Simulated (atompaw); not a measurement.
How hard is this Th (Z = 90) PAW (atompaw) potential?

atompaw 4.2.0.5 input, output lines left out:

```
Th 90
GGA-PBESOL scalarrelativistic loggrid 2001 logderivrange -5 5 251
7 7 6 5 0 0
7 0 1.75
7 1 0.25
6 2 2
5 3 0
0 0 0
c
c
c
c
c
v
v
c
c
c
c
v
v
c
c
c
v
c
v
3
3.00 2.20 2.70 1.60
n
n
y
0.2
n
y
0.9
n
bloechl sinc
bessel
```

The pseudo-atom Hamiltonian at the reference potential is diagonalised in spherical Bessel functions j_l(qr) that vanish at 20 bohr, with q² up to the cutoff. All-electron valence levels (Ry): 6s -3.4031, 7s -0.3427, 6p -1.7411, 7p -0.1031, 6d -0.2479, 5f -0.3069.

Task: How do the lowest levels (Ry) of each channel move with the cutoff, and are there ghosts?

Result:

```
cutoff (Ry)     s #1     s #2     s #3     p #1     p #2    p #3     d #1     f #1  Σ f·Δε (mRy)
          8  -3.3810  -0.3422  -0.0091  -1.7066  -0.0988  0.0394  -0.2455  -0.0517         257.7
         10  -3.3966  -0.3427  -0.0092  -1.7292  -0.1017  0.0385  -0.2475  -0.1608          85.4
         12  -3.4013  -0.3427  -0.0092  -1.7375  -0.1027  0.0382  -0.2479  -0.2265          25.2
         15  -3.4026  -0.3427  -0.0092  -1.7406  -0.1031  0.0381  -0.2479  -0.2752           4.0
         18  -3.4030  -0.3427  -0.0092  -1.7410  -0.1031  0.0381  -0.2479  -0.2907           0.9
         21  -3.4031  -0.3427  -0.0092  -1.7411  -0.1031  0.0381  -0.2479  -0.2992           0.2
         25  -3.4031  -0.3427  -0.0092  -1.7411  -0.1031  0.0381  -0.2479  -0.3048           0.0
        400  -3.4031  -0.3427  -0.0092  -1.7411  -0.1031  0.0381  -0.2479  -0.3069           0.0
```

Result: no extra level below or beside the all-electron valence levels (s, p, d, f tested); 10 mRy is reached at 15 Ry and 1 mRy at 18 Ry.

Time and hardware: the atompaw run behind this needed 14 s on one thread (processor not recorded).
